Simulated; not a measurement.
Reactions of C$_{6}$H$_{10}$ (`CC#CCCC`).

Computed with an electronic-structure code on PBE0-D4/def2-TZVP structures; ΔE is electronic, products minus reactants. CCSD(T)/CBS adds triple-zeta CCSD(T) − MP2 to the extrapolated MP2 energy (def2 sets, frozen cores). This one scheme is used for every species, atoms too. Double bonds are as drawn, so ΔE can hold a change between cis and trans. Functionals use def2-TZVPP. Open shells (•) are unrestricted, without spin–orbit coupling. Spin–orbit coupling would lower the free atoms: a little for C. def2 core potentials past Kr. For Sb, Se outer-core shells are correlated without core-valence functions, so the limit isn't a true one: a few kJ/mol of doubt a bond, and 10 to 20 or more in all where bonds break to atoms. Scalar relativity is left out up to krypton. Each species was taken in one conformer, which may not be the lowest.

```tsv
reaction	HF/CBS(def2) (eV)	r2SCAN-D4 (eV)	CCSD(T)/CBS(def2) (eV)
`CC#CCCC` + `[SiH3]S` → `CC#CS[SiH3]` + propane	0.26	0.11	0.18
`CC#CCCC` + `C[Se][SiH](O)F` → `CO[SiH](F)[Se]C` + `CC#CCC`	0.49	0.61	0.64
`CC#CCCC` + `[OH][SbH][SiH3]` → `CC[O][SbH][SiH3]` + `CC#CC`	0.33	0.37	0.42
`CC#CCCC` → `C#CCCCC`	0.24	0.26	0.18
`CC#CCCC` → 6 C• + 10 H•	52.13	69.23	68.96
`CC#CCCC` + H₂ → `CC#CCC` + CH₄	-0.90	-0.71	-0.68
`CC#CCCC` → `C=CCCC=C`	-0.20	-0.20	-0.22
`CC#CCCC` + `C/N=C/[SeH]` → `C/N=C\[Se]C` + `C#CCCC`	0.27	0.13	0.09
`CC#CCCC` + `NCN` → `CCNCN` + `CC#CC`	0.22	0.24	0.28
`CC#CCCC` + ethylene → `C=CCCC` + `C#CC`	0.10	0.10	0.07
```

Largest T1 diagnostic: 0.014, for `[OH][SbH][SiH3]`.

Wall times of runs on species here (2 to 16 atoms): PBE0-D4/def2-TZVPP single point (22 runs), 0.05 to 15 s each on 2 to 4 threads, plus one NVIDIA H100 GPU for 5 of the runs; PBE0-D4/def2-TZVP vibrational analysis (14 runs), 0.15 s to 2.7 min each on 2 to 4 threads, plus one NVIDIA H100 GPU for 3 of the runs. They ran on various AMD EPYC, Arm Neoverse and Intel Xeon processors (where recorded). Some hosts and some GPUs were shared, so the times are rough. The program was a development build.
